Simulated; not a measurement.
Values are calculated unless marked as measured or tabulated.
Correlation energies from several functionals, in hartree. Species: Lr3+ [Rn] 5f14; Bi [Hg] 6p3. Code: a radial shooting solver on a logarithmic mesh with Libxc functionals. Model: non-relativistic Kohn-Sham, exchange-only LDA, spin-polarised, spherical densities, point nucleus. Every spin shell is full or empty, so the densities are truly spherical. Functionals are evaluated on that one density, not self-consistently.

functional,Lr3+,Bi
PW92,-10.977,-8.6243
PZ,-10.992,-8.6306
Wigner,-5.4639,-4.4144
Chachiyo,-10.869,-8.5299
PBE,-6.6167,-5.0872
PW91,-7.0771,-5.4563
AM05,-10.405,-8.1329
revTPSS,-6.6570,-5.1261
Tao-Mo,-6.5007,-4.9721

Cost: of two timed runs behind this, the shorter needed 0.44 s of wall time and the longer 0.48 s, on one thread (processor not recorded).
